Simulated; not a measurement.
# Reading a saddle point

A first-order saddle point of CH11NSi2, singlet, PBE0-D4/def2-TZVP, with one imaginary mode of 322i cm⁻¹:

```
15
angstrom
Si -1.2193 0.5287 -0.6852
Si 0.5334 -2.0110 -0.6935
H -1.1392 0.2623 -2.1315
H -1.9191 -0.4416 0.1764
H -1.9165 1.8457 -0.5038
H 0.8923 0.1153 -0.3108
N 0.4204 1.0664 -0.0049
C 0.4588 1.1732 1.4621
H 0.5051 -2.8354 0.5695
H -0.5801 -2.6294 -1.5001
H 1.7667 -2.5191 -1.3939
H 0.7897 1.8996 -0.4606
H 1.4344 1.5284 1.7911
H -0.3188 1.8466 1.8231
H 0.2920 0.1703 1.8621
```

Program: an electronic-structure code. Basis: def2-TZVPP and def2-QZVPP. Cores are frozen in the correlated methods. Extrapolation: Hartree–Fock as exp(−7.88 √X), correlation as X^−2.97.

Task: Which contacts change along the imaginary mode, and what lies on either side? (Judge from chemistry; the calculation decides.)

Result: By the calculation: The step is Si₂H₆ ([SiH3][SiH3]) + CH₅N ([CH3][NH2]) → CH₇NSi ([CH3][NH][SiH3]) + SiH₄, with the molecules in contact on both sides. Shortening one way: Si1–N7, Si2–H6; lengthening the same way: Si1–Si2, H6–N7.
```csv
pair,one side (Å),saddle (Å),other side (Å)
Si1–N7,3.06,1.85,1.72
Si2–H6,3.20,2.19,1.48
Si1–Si2,2.33,3.09,3.92
H6–N7,1.01,1.10,2.98
```

Task: Which side is lower, and how far does the saddle lie above each? (An estimate is asked for; the value comes from the calculation.)

Result: By the calculation: The side with Si1–N7, Si2–H6 short is lower by 35.6 kJ/mol; the saddle lies 199.3 kJ/mol above it and 163.7 kJ/mol above the other (CCSD(T) at an estimated basis limit (MP2 extrapolated from triple and quadruple zeta, plus CCSD(T) − MP2 in triple zeta); electronic energies).

T1 diagnostic: at most 0.013.

Labels in which every atom is bracketed show which atoms are joined, not bond orders.

For scale, one of the runs: CCSD(T)/def2-TZVPP, 300 basis functions, launched by `dft run in.yaml --threads 8 --pin off --events-out ev --progress --plain --max-ram 19148MiB`. Time: 2.4 min of wall clock on 8 CPU threads of an Arm Neoverse V1; the host was shared. Peak host memory: 9.8 GiB.
